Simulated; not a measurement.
Input file for `B1C[SiH2]C1`:

```yaml
crystal:
  periodic: [false, false, false]
  atoms:
    - {symbol: B, position_ang: [0.146127, 0.808532, -0.785679]}
    - {symbol: C, position_ang: [0.314949, 1.028666, 0.744636]}
    - {symbol: Si, position_ang: [0.267129, -0.877999, 0.594284]}
    - {symbol: C, position_ang: [-0.740234, -0.455145, -0.976272]}
    - {symbol: H, position_ang: [0.954902, 1.169586, -1.592888]}
    - {symbol: H, position_ang: [-0.608304, 1.209821, 1.305245]}
    - {symbol: H, position_ang: [1.138571, 1.607376, 1.150013]}
    - {symbol: H, position_ang: [1.569013, -1.553930, 0.378812]}
    - {symbol: H, position_ang: [-0.493964, -1.574036, 1.661093]}
    - {symbol: H, position_ang: [-0.732100, -1.023169, -1.900865]}
    - {symbol: H, position_ang: [-1.750689, -0.396599, -0.557879]}
basis:
  gaussian: {orbitals: def2-TZVPP}
correlation: {method: ccsd_t}
output: {orbitals: {seedname: orbitals}}
```

```sh
$ dft run in.yaml --threads 2 --pin off --events-out ev --progress --plain --max-ram 4352MiB
```

Output of the program, abridged:

```
Functional definition: HF
1332 factors; integrals over basis functions are off by at most 1.1e-3 eV
mean field evaluation 1: about -10702.1605 eV, gradient 3.8e1 eV
mean field evaluation 2: about -10702.3698 eV, gradient 3.8e1 eV
mean field evaluation 4: about -10706.3527 eV, gradient 3.5e0 eV
mean field evaluation 8: about -10706.4106 eV, gradient 1.7e-1 eV
mean field -10706.41083505 eV, -393.4533411222 hartree, gradient 2.0e-6 eV, S^2 0.000000; 0 other end points of the search recorded, 0 dependent functions left out
8 core orbitals not correlated: weight in the atoms' cores, before any rotation towards them, 1.000 or more for the frozen orbitals, at most 0.000 for the correlated occupied ones
reference -10706.41083505 eV, -393.4533411222 hartree; 11, 11 occupied and 214, 214 virtual orbitals, 1332 factors
second order -15.53399602 eV of doubles, -0.00000000 eV of singles
cycle   1  -16.30474497 eV  change   -7.7e-1 eV  update   8.6e-2
cycle   2  -16.73651787 eV  change   -4.3e-1 eV  update   2.5e-2
cycle   3  -16.79902540 eV  change   -6.3e-2 eV  update   1.2e-2
cycle   4  -16.79249940 eV  change    6.5e-3 eV  update   3.8e-3
cycle   5  -16.79211422 eV  change    3.9e-4 eV  update   1.8e-3
cycle   6  -16.79202477 eV  change    8.9e-5 eV  update   6.1e-4
cycle   7  -16.79194748 eV  change    7.7e-5 eV  update   2.2e-4
cycle   8  -16.79202654 eV  change   -7.9e-5 eV  update   9.2e-5
cycle   9  -16.79203320 eV  change   -6.7e-6 eV  update   3.2e-5
cycle  10  -16.79202148 eV  change    1.2e-5 eV  update   1.1e-5
perturbative correction -0.71051703 eV, -0.0261110192 hartree
Total energy: -10723.91337356 eV, -394.0965475486 hartree
```

Hardware: 2 threads of an Arm Neoverse V1 on a shared host. Wall time 9.8 min, peak host memory 1.7 GiB.

The correlation energy is -17.503 eV, 4.1 % of it from (T); the T1 diagnostic reads 0.0123.
